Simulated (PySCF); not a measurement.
Members of one series of related molecules.

All values: PBE0/pcSseg-1 (PySCF) at GFN2-xTB geometries, gas phase, one conformer each.

Problem. Rank by HOMO energy, highest first.
A. `CC(=O)N[Si@H]1C=CC[SiH2]1`
B. `CCN[Si@H]1C=CC[SiH2]1`
C. `[SiH2]1CC=C[Si@@H]1N`
D. `C1[Si@H](NCCC)[SiH2]CC=1`
E. `O=CN[Si@@H]1C=CC[SiH2]1`

Solution. D (-6.35 eV), B (-6.62 eV), C (-6.97 eV), A (-7.24 eV), E (-7.40 eV).

All values together:

```
                   SMILES                    change     formula  μ (D)  HOMO (eV)  LUMO (eV)  lowest IAO charge (e)  highest IAO charge (e)  lowest Hirshfeld charge (e)  highest Hirshfeld charge (e)
      N[Si@H]1C=CC[SiH2]1                    parent    C3H9NSi2   1.45      -6.97      -0.37             -0.830 (N)             +0.744 (Si)                   -0.322 (N)                   +0.295 (Si)
  O=CN[Si@@H]1C=CC[SiH2]1    H on N replaced by CHO   C4H9NOSi2   3.48      -7.40      -0.47             -0.593 (N)             +0.733 (Si)                   -0.267 (O)                   +0.297 (Si)
 C=CCN[Si@@H]1C=CC[SiH2]1  H on N replaced by allyl   C6H13NSi2   0.79      -6.67      -0.16             -0.669 (N)             +0.736 (Si)                   -0.240 (N)                   +0.290 (Si)
   CCCN[Si@H]1C=CC[SiH2]1    H on N replaced by nPr   C6H15NSi2   1.00      -6.35      -0.29             -0.670 (N)             +0.748 (Si)                   -0.233 (N)                   +0.294 (Si)
CC(C)N[Si@@H]1C=CC[SiH2]1    H on N replaced by iPr   C6H15NSi2   0.97      -6.36      -0.28             -0.668 (N)             +0.742 (Si)                   -0.237 (N)                   +0.291 (Si)
CC(=O)N[Si@H]1C=CC[SiH2]1  H on N replaced by COCH3  C5H11NOSi2   3.47      -7.24      -0.34             -0.600 (N)             +0.743 (Si)                   -0.267 (O)                   +0.290 (Si)
    CCN[Si@H]1C=CC[SiH2]1   H on N replaced by C2H5   C5H13NSi2   0.78      -6.62      -0.10             -0.668 (N)             +0.725 (Si)                   -0.246 (N)                   +0.287 (Si)
```

Conformers: `[NH2:1][Si@H:2]1[CH:3]=[CH:4][CH2:5][SiH2:6]1` with H–N1–Si2–C3 -66° and 71°; `[O:1]=[CH:2][NH:3][Si@@H:4]1[CH:5]=[CH:6][CH2:7][SiH2:8]1` with O1–C2–N3–Si4 -1°, C2–N3–Si4–C5 171°, N3–Si4–C5–C6 -126°, C5–C6–C7–Si8 9°, C6–C7–Si8–Si4 -11°, N3–Si4–Si8–C7 117°; `[CH2:1]=[CH:2][CH2:3][NH:4][Si@@H:5]1[CH:6]=[CH:7][CH2:8][SiH2:9]1` with C1–C2–C3–N4 0°, C2–C3–N4–Si5 85°, C3–N4–Si5–C6 174°; `[CH3:1][CH2:2][CH2:3][NH:4][Si@H:5]1[CH:6]=[CH:7][CH2:8][SiH2:9]1` with C1–C2–C3–N4 63°, C2–C3–N4–Si5 -145°, C3–N4–Si5–C6 176°; `[CH3:1][CH:2]([CH3:3])[NH:4][Si@@H:5]1[CH:6]=[CH:7][CH2:8][SiH2:9]1` with C1–C2–N4–Si5 152°, C2–N4–Si5–C6 180°, N4–Si5–C6–C7 -132°, C6–C7–C8–Si9 7°, C7–C8–Si9–Si5 -8°, N4–Si5–Si9–C8 120°; `[CH3:1][C:2](=[O:3])[NH:4][Si@H:5]1[CH:6]=[CH:7][CH2:8][SiH2:9]1` with C1–C2–N4–Si5 180°, C2–N4–Si5–C6 -172°, N4–Si5–C6–C7 126°, C6–C7–C8–Si9 -9°, C7–C8–Si9–Si5 11°, N4–Si5–Si9–C8 -118°; `[CH3:1][CH2:2][NH:3][Si@H:4]1[CH:5]=[CH:6][CH2:7][SiH2:8]1` with C1–C2–N3–Si4 86°, C2–N3–Si4–C5 72°, N3–Si4–C5–C6 121°, C5–C6–C7–Si8 -8°, C6–C7–Si8–Si4 9°, N3–Si4–Si8–C7 -120°.

Problem. Give the shifts from the parent, `N[Si@H]1C=CC[SiH2]1`.

Solution. 
```
                   SMILES  change in μ (D)  change in HOMO (eV)  change in LUMO (eV)
  O=CN[Si@@H]1C=CC[SiH2]1            +2.03                -0.43                -0.10
 C=CCN[Si@@H]1C=CC[SiH2]1            -0.66                +0.30                +0.21
   CCCN[Si@H]1C=CC[SiH2]1            -0.45                +0.62                +0.08
CC(C)N[Si@@H]1C=CC[SiH2]1            -0.48                +0.61                +0.09
CC(=O)N[Si@H]1C=CC[SiH2]1            +2.02                -0.27                +0.03
    CCN[Si@H]1C=CC[SiH2]1            -0.67                +0.35                +0.27
```

Cost: 7 timed runs behind this (PBE0/pcSseg-1 NMR shielding; inputs of 15 to 24 atoms) needed 19 to 60 s of wall time each (median 56 s), on one thread of Arm Neoverse V1 or Arm Neoverse V2. The hosts were shared, so the times are rough.
